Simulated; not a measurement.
Results of a calculation; reference values are marked as such.
Species: neutral copernicium. Configuration: [Rn] 5f14 6d10 7s2 (a chosen configuration; the ground configuration is not known). Level of theory: scalar-relativistic Kohn-Sham, PBE, spin-polarised, spherical densities, point nucleus; hard spherical wall at 8 bohr (a radial shooting solver on a logarithmic mesh with Libxc functionals).

Normalised radial functions P(r) = r R(r), r in bohr:

```
   r/bohr * 5f, o 6p, + 7p (the largest magnitude, 1.16, reaches the edge; | marks zero, & curves that meet)
0.0007112                             &
  0.00114                             &
 0.001813                             &
 0.002884                             &o
 0.004587                             &o
 0.007354                             *+o
   0.0117                             *+  o
   0.0186                             *+   o
  0.02982                             |&   o
  0.04743                            o+ *
  0.07543                      o    + |      *
     0.12                           o +             *
   0.1923                             | +       o      *
   0.3059                          o &|
   0.4865  *             o         +  |
   0.7799  *                          |   +           o
     1.24                  *          |  +                    o
    1.973                      +    * |       o
    3.138                +            *o
     5.03                   +         &
        8                             &
```

5f: eigenvalue -72.327 eV, 1 radial node at r = 0.301 bohr, <r> = 0.710 bohr, 90 % of the charge inside 1.07 bohr. 6p: eigenvalue -60.984 eV, 4 radial nodes at r = 0.0453, 0.128, 0.287, 0.615 bohr, <r> = 1.17 bohr, 90 % of the charge inside 1.67 bohr. 7p (empty): eigenvalue -0.359 eV, 5 radial nodes at r = 0.0453, 0.128, 0.285, 0.600, 1.42 bohr, <r> = 3.83 bohr, 90 % of the charge inside 5.58 bohr.

The run behind this took 0.42 s of wall time on one thread (processor not recorded).
